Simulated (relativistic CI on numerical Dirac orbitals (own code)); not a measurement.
**Slater and spin-orbit integrals, Lr C**

Calculated at this level of theory: Dirac-Coulomb-Breit CI, orbitals from a KLI potential per configuration, QED by a radiative potential, unscaled Slater integrals (own radial code, finite nucleus).

Slater integrals F^k, G^k are unscaled and averaged over j, outside the closed core 1s2; ζ comes from projecting the Hamiltonian with its Breit term on Σ l·s of the shell.

- 2s.2p: G^1(2s,2p) = 2.3634e+06, ζ(2p) = 3.9448e+07 cm⁻¹; <r>(2s) = 0.04548, <r^2>(2s) = 0.002519, <r>(2p) = 0.04314, <r^2>(2p) = 0.002322 (bohr units).
- 2p2: F^2(2p,2p) = 2.0901e+06, ζ(2p) = 3.9434e+07 cm⁻¹; <r>(2p) = 0.04317, <r^2>(2p) = 0.002325 (bohr units).
- 2p.3s: ζ(2p) = 3.9754e+07, G^1(2p,3s) = 251860 cm⁻¹; <r>(2p) = 0.04307, <r^2>(2p) = 0.002315, <r>(3s) = 0.1101, <r^2>(3s) = 0.01403 (bohr units).

Averages of the first 10 configurations, taken without configuration mixing, which lowers the lowest level and can move excited configurations by several eV; other configurations of the list can lie among them:

```json
{"Configuration": "2s2", "Parity": "even", "States": "1", "Average energy above the lowest level (eV)": "14.2"}
{"Configuration": "2s.2p", "Parity": "odd", "States": "12", "Average energy above the lowest level (eV)": "5233.7"}
{"Configuration": "2p2", "Parity": "even", "States": "15", "Average energy above the lowest level (eV)": "10554.4"}
{"Configuration": "2p.3s", "Parity": "odd", "States": "12", "Average energy above the lowest level (eV)": "30249.3"}
{"Configuration": "2p.3p", "Parity": "even", "States": "36", "Average energy above the lowest level (eV)": "31806.7"}
{"Configuration": "2s.3s", "Parity": "even", "States": "4", "Average energy above the lowest level (eV)": "24968.7"}
{"Configuration": "2s.3p", "Parity": "odd", "States": "12", "Average energy above the lowest level (eV)": "26538.7"}
{"Configuration": "2s.3d", "Parity": "even", "States": "20", "Average energy above the lowest level (eV)": "27607.4"}
{"Configuration": "2s.4s", "Parity": "even", "States": "4", "Average energy above the lowest level (eV)": "33312.4"}
{"Configuration": "2s.4p", "Parity": "odd", "States": "12", "Average energy above the lowest level (eV)": "33959.5"}
```

Timing: the run behind this took 1.1 s (wall time) on one thread (processor not recorded).
